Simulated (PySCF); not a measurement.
Isomers of C7H7N3.

All values: PBE0/pcSseg-1 (PySCF) at GFN2-xTB geometries, gas phase, one conformer each.

Problem. Rank by HOMO energy, lowest first.
A. `[CH:1]#[C:2][CH2:3][n:4]1[n:5][cH:6][c:7]([CH:8]=[CH2:9])[n:10]1` with C2–C3–N4–N5 89°, C6–C7–C8–C9 2°
B. `n12c(ccc(C)c2)cnn1`
C. `[CH:1]#[C:2][c:3]1[cH:4][n:5][n:6]([CH2:7][CH:8]=[CH2:9])[n:10]1` with N5–N6–C7–C8 -101°, N6–C7–C8–C9 126°
D. `[CH3:1][CH2:2][C@H:3]([C:4]#[N:5])[CH:6]([C:7]#[N:8])[C:9]#[N:10]` with C1–C2–C3–C4 -65°, C2–C3–C6–C7 -66°
E. `[N:1]#[C:2][c:3]1[cH:4][cH:5][n:6][n:7]1[CH:8]1[CH2:9][CH2:10]1` with N6–N7–C8–C9 34°
F. `Cn1nc2ccccc2n1` (2-methylbenzotriazole)

Solution. D (-10.05 eV), E (-7.52 eV), C (-7.16 eV), A (-6.92 eV), F (-6.70 eV), B (-6.50 eV).

Problem. Rank by HOMO–LUMO gap, highest first.
A. `c12c([nH]nn2)c(ccc1)C`
B. `CC1=CC2=NNN=C2C=C1`
C. `[CH:1]#[C:2][c:3]1[cH:4][n:5][n:6]([CH2:7][CH:8]=[CH2:9])[n:10]1` with N5–N6–C7–C8 -101°, N6–C7–C8–C9 126°
D. `[CH3:1][CH2:2][C@H:3]([C:4]#[N:5])[CH:6]([C:7]#[N:8])[C:9]#[N:10]` with C1–C2–C3–C4 -65°, C2–C3–C6–C7 -66°
E. `[CH:1]#[C:2][CH2:3][n:4]1[n:5][cH:6][c:7]([CH:8]=[CH2:9])[n:10]1` with C2–C3–N4–N5 89°, C6–C7–C8–C9 2°
F. `C#CC1=C(C)N=NC(C)=N1`

Solution. D (9.12 eV), C (6.43 eV), E (6.13 eV), A (5.79 eV), B (5.32 eV), F (4.40 eV).

Problem. Rank by the highest IAO charge on any atom, lowest value first.
A. `CC1=CC2=NNN=C2C=C1`
B. `C#Cc1nc(C)nnc1C`
C. `[CH3:1][CH2:2][C@H:3]([C:4]#[N:5])[CH:6]([C:7]#[N:8])[C:9]#[N:10]` with C1–C2–C3–C4 -65°, C2–C3–C6–C7 -66°
D. `c1cc(N)c2[nH]ncc2c1`
E. 2-methylbenzotriazole, `Cn1nc2ccccc2n1`
F. `CC1=CN2N=NC=C2C=C1`

Solution. F (+0.180 e), E (+0.198 e), C (+0.221 e), B (+0.243 e), D (+0.296 e), A (+0.321 e).

All values together:

| SMILES | μ (D) | HOMO (eV) | LUMO (eV) | lowest IAO charge (e) | highest IAO charge (e) | lowest Hirshfeld charge (e) | highest Hirshfeld charge (e) |
| --- | --- | --- | --- | --- | --- | --- | --- |
| Cc1nnn2ccccc12 | 4.56 | -6.33 | -1.40 | -0.436 (C) | +0.186 (H) | -0.136 (N) | +0.073 (H) |
| Nc1cccc2cn[nH]c12 | 3.06 | -5.77 | -0.48 | -0.516 (N) | +0.296 (H) | -0.203 (N) | +0.153 (H) |
| Cn1nc2ccccc2n1 | 0.84 | -6.70 | -1.36 | -0.314 (C) | +0.198 (N) | -0.145 (N) | +0.118 (N) |
| Cc1ccc2n[nH]nc2c1 | 0.61 | -6.70 | -1.39 | -0.424 (C) | +0.321 (H) | -0.149 (N) | +0.174 (H) |
| C#Cc1nc(C)nnc1C | 2.96 | -6.77 | -2.37 | -0.439 (C) | +0.243 (C) | -0.143 (N) | +0.124 (C) |
| C#CCn1ncc(C=C)n1 | 0.22 | -6.92 | -0.79 | -0.311 (C) | +0.206 (H) | -0.131 (N) | +0.098 (N/H) |
| CC[C@H](C#N)C(C#N)C#N | 3.26 | -10.05 | -0.93 | -0.421 (C) | +0.221 (H) | -0.199 (N) | +0.099 (C) |
| C=CCn1ccc(C#N)n1 | 6.87 | -7.71 | -0.90 | -0.308 (C) | +0.183 (H) | -0.215 (N) | +0.075 (C) |
| N#Cc1ccnn1C1CC1 | 2.53 | -7.52 | -1.23 | -0.291 (C) | +0.179 (H) | -0.207 (N) | +0.074 (C) |
| C#Cc1cnn(CC=C)n1 | 0.96 | -7.16 | -0.73 | -0.304 (C) | +0.206 (H) | -0.129 (N) | +0.105 (N) |
| Cc1cccc2nn[nH]c12 | 4.46 | -6.96 | -1.18 | -0.429 (C) | +0.307 (H) | -0.135 (N) | +0.163 (H) |
| Cc1ccc2cnnn2c1 | 5.30 | -6.50 | -1.34 | -0.423 (C) | +0.180 (H) | -0.137 (N) | +0.069 (H) |

Conformers: `[CH:1]#[C:2][CH2:3][n:4]1[n:5][cH:6][c:7]([CH:8]=[CH2:9])[n:10]1` with C2–C3–N4–N5 89°, C6–C7–C8–C9 2°; `[CH3:1][CH2:2][C@H:3]([C:4]#[N:5])[CH:6]([C:7]#[N:8])[C:9]#[N:10]` with C1–C2–C3–C4 -65°, C2–C3–C6–C7 -66°; `[CH2:1]=[CH:2][CH2:3][n:4]1[cH:5][cH:6][c:7]([C:8]#[N:9])[n:10]1` with C1–C2–C3–N4 -124°, C2–C3–N4–C5 84°; `[N:1]#[C:2][c:3]1[cH:4][cH:5][n:6][n:7]1[CH:8]1[CH2:9][CH2:10]1` with N6–N7–C8–C9 34°; `[CH:1]#[C:2][c:3]1[cH:4][n:5][n:6]([CH2:7][CH:8]=[CH2:9])[n:10]1` with N5–N6–C7–C8 -101°, N6–C7–C8–C9 126°.

Time and hardware: 12 timed runs behind this (PBE0/pcSseg-1 NMR shielding; inputs of 17 atoms) took 27 s to 2.2 min of wall time each (median 61 s), on one thread of various Arm Neoverse processors (where recorded). Some hosts were shared with other jobs, which can slow a run.
